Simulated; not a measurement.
Q: Ac I, 89 electrons, occupied as [Rn] 6d2 7p1 (not the ground configuration). Calculated with a radial shooting solver on a logarithmic mesh with Libxc functionals: scalar-relativistic Kohn-Sham, PBE, spin-polarised, spherical densities, finite nucleus; open shells are filled with parallel spins first (spin-orbit coupling, left out, can overturn this in heavy ions); Fermi nuclear charge, rms radius 5.6697 fm. Some entries of the table are withheld. Estimate them.

| orbital | occ. | eigenvalue (hartree) | <r> (bohr) | r(max) (bohr) |
|---|---|---|---|---|
| 1s down | 1 | -3931.803 | 0.01433 | 0.008618 |
| 1s up | 1 | -3931.803 | 0.01433 | 0.008618 |
| 2s up | 1 | -725.9390 | 0.06021 | 0.05080 |
| 2s down | 1 | -725.9382 | 0.06021 | 0.05080 |
| 2p up | 3 | -609.9970 | 0.05562 | 0.04303 |
| 2p down | 3 | -609.9963 | 0.05562 | 0.04303 |
| 3s up | 1 | -181.0435 | 0.1553 | 0.1435 |
| 3s down | 1 | -181.0432 | 0.1553 | 0.1435 |
| 3p up | 3 | -148.5536 | 0.1588 | 0.1455 |
| 3p down | 3 | -148.5533 | 0.1588 | 0.1455 |
| 3d up | 5 | -118.8249 | 0.1442 | 0.1188 |
| 3d down | 5 | -118.8244 | 0.1442 | 0.1188 |
| 4s up | 1 | -44.98820 | 0.3378 | 0.3204 |
| 4s down | 1 | -44.98754 | 0.3378 | 0.3204 |
| 4p up | 3 | -34.35526 | 0.3625 | 0.3409 |
| 4p down | 3 | -34.35465 | 0.3625 | 0.3409 |
| 4d up | 5 | -23.13393 | 0.3773 | 0.3445 |
| 4d down | 5 | -23.13319 | 0.3773 | 0.3445 |
| 4f up | 7 | -11.06187 | 0.3787 | 0.3020 |
| 4f down | 7 | -11.06106 | 0.3787 | 0.3020 |
| 5s up | 1 | -9.65353 | 0.7143 | 0.6742 |
| 5s down | 1 | -9.65106 | 0.7144 | 0.6742 |
| 5p up | 3 | -6.44513 | 0.8046 | 0.7486 |
| 5p down | 3 | -6.44287 | 0.8046 | 0.7486 |
| 5d up | 5 | -2.95287 | (1) | (2) |
| 5d down | 5 | -2.95084 | (3) | (4) |
| 6s up | 1 | -1.50207 | 1.607 | 1.466 |
| 6s down | 1 | -1.48992 | 1.598 | 1.462 |
| 6p up | 3 | -0.76113 | 1.989 | 1.759 |
| 6p down | 3 | -0.73684 | 1.969 | 1.747 |
| 6d up | 2 | -0.11315 | 3.503 | 2.658 |
| 7p up | 1 | -0.06733 | 6.106 | 5.202 |

A: 
(1) 5d up <r> (bohr): 0.9606
(2) 5d up r(max) (bohr): 0.8567
(3) 5d down <r> (bohr): 0.9603
(4) 5d down r(max) (bohr): 0.8568

Timing: the calculation behind this needed 0.42 s (wall time) on one thread (processor not recorded).
